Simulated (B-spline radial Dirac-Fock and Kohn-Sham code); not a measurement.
In the model described below, an N5 (4d5/2) vacancy in the Ra⁴⁺ ion in the configuration [Xe] 4f14 5d10 6s2 6p4, lives for 0.12 fs, which corresponds to a natural width of 5.32 eV. Out of 1000 such holes, about 0.47 decay by emitting a photon, 885 by a Coster-Kronig transition that moves the hole within the N shell, and the rest by ordinary Auger emission. The strongest X-ray line is N5-N7 at 329.0 eV, with 76 % of the radiative rate. The strongest electron group is N5-N7O5 near 194 eV, with 24 % of the non-radiative rate. The Coster-Kronig yields by final subshell (the deeper hole where both stay in the shell) are N6 0.171, N7 0.714. Independent-particle models tend to overestimate Coster-Kronig rates.

Input file task.json (cfg lists n, l and occupation; rrms is the nuclear radius in fm):

```json
{"items": [{
  "Z": 88,
  "q": 4,
  "cfg": [[1, 0, 2], [2, 0, 2], [2, 1, 6], [3, 0, 2], [3, 1, 6], [3, 2, 10], [4, 0, 2], [4, 1, 6], [4, 2, 10], [4, 3, 14], [5, 0, 2], [5, 1, 6], [5, 2, 10], [6, 0, 2], [6, 1, 4]],
  "A": 226,
  "rrms": 5.7211,
  "do": ["binding", "quiet", "decay"],
  "holes": ["K", "L1", "L2", "L3", "M1", "M2", "M3", "M4", "M5", "N1", "N2", "N3", "N4", "N5", "N6", "N7"]
}]}
```

Launch: `python xray_run.py task.json out`

These are calculated numbers from a radial finite-basis atomic code; the model is independent-particle radiative and Coulomb Auger rates from relativistic LDA hole-state orbitals, with Dirac-Fock energies.
